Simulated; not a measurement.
Reactions of C2H6FIn (`C[CH](F)[InH2]`).

Isolated molecules relaxed with PBE0-D4/def2-TZVP; ΔE leaves out vibrations. CCSD(T)/CBS adds triple-zeta CCSD(T) − MP2 to the extrapolated MP2 energy (def2 sets, frozen cores). This one scheme is used for every species, atoms too. DFT in def2-TZVPP. B3LYP here is the variant with VWN-RPA as its local correlation; programs differ in this. Open shells (•) are unrestricted, without spin–orbit coupling. Spin–orbit coupling would lower the free atoms: a little for C, F; strongly for In. def2 core potentials past Kr. Bonds to Br, Ga, In are less sure, by a few kJ/mol each and by 10 to 20 or more in all where they break to atoms, as the def2 sets lack core-valence functions. Scalar relativity is left out up to krypton. One conformer a species, not always the lowest.

```
                                                            reaction  B3LYP-D4 (eV)  B2PLYP (eV)  ωB97M-V (eV)
                        `C[CH](F)[InH2]` + H₂ → `C[CH2][InH2]` + H–F          -1.02        -1.10         -1.06
               `C[CH](F)[InH2]` → `[CH2]` (triplet) + `F[CH2][InH2]`           4.53         4.50          4.63
 `C[CH](F)[InH2]` + `[NH2][GaH][OH]` → `[OH][GaH][NH][InH2]` + `CCF`          -0.82        -0.89         -0.80
                       `C[CH](F)[InH2]` + HBr → `CC(F)Br` + `[InH3]`          -0.01        -0.01         -0.03
                     `C[CH](F)[InH2]` + CH₃SH → `CSC(C)F` + `[InH3]`          -0.13        -0.10         -0.18
                       `C[CH](F)[InH2]` + HBr → `[Br][InH2]` + `CCF`          -2.03        -2.08         -2.03
                           `C[CH](F)[InH2]` → 2 C• + F• + 6 H• + In•          33.32        32.97         33.57
`C[CH](F)[InH2]` + `C=C(N)[SiH3]` → `C=C([SiH3])NC` + `F[CH2][InH2]`           0.38         0.41          0.41
                        `C[CH](F)[InH2]` + H–F → `[F][InH2]` + `CCF`          -1.35        -1.38         -1.31
   `C[CH](F)[InH2]` + `C[S][AlH][OH]` → `C[S][AlH][O][InH2]` + `CCF`          -1.06        -1.11         -1.02
```

(1) Give the CCSD(T)/CBS values in the same order. (Estimate.)

Largest T1 diagnostic: 0.016, for `[F][InH2]`.

## Answers

(1) The calculation gave: -1.19, 4.63, -0.89, 0.05, -0.10, -2.04, 33.50, 0.44, -1.26, -1.10 eV.

Wall times of runs on species here (2 to 14 atoms): PBE0-D4/def2-TZVPP single point (20 runs), 0.05 to 4.7 s each; B3LYP-D4/def2-TZVPP single point (20 runs), 0.1 to 7.5 s each; B97M-V/def2-TZVPP single point (18 runs), 0.15 to 17 s each; PBE0-D4/def2-TZVP relaxation (20 runs), 0.15 s to 3.1 min each; CCSD(T)/def2-TZVPP single point (20 runs), 0.1 s to 12 min each; PBE0-D4/def2-TZVP vibrational analysis (18 runs), 0.15 s to 3.6 min each. They ran on 2 to 4 threads of various AMD EPYC, Arm Neoverse and Intel Xeon processors (where recorded). Some hosts were shared, and the program was a development build.
